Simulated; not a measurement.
Harmonic frequencies (cm⁻¹) at PBE0-D4/def2-TZVP from the program: 62, 106, 130, 149, 186, 203, 320, 560, 600, 609, 633, 703, 740, 807, 861, 882, 926, 1041, 1173, 1242, 1275, 1308, 1449, 1453, 1463, 2147, 2578, 2662, 3041, 3052, 3096, 3137, 3140.

Each molecule was computed in one conformer, which needn't be the lowest.

Which molecule is it?
A. `CC([SiH3])BF`
B. `BC(C)(F)[SiH3]`
C. `B[SiH](C)CF`
D. `BC[SiH2]CF`

C.

Wall-clock times of runs on species here: PBE0-D4/def2-TZVP vibrational analysis (4 runs), 74 s to 3.7 min each. They ran on 4 threads of various AMD EPYC, Arm Neoverse and Intel Xeon processors (where recorded). Some shared hosts; development build.
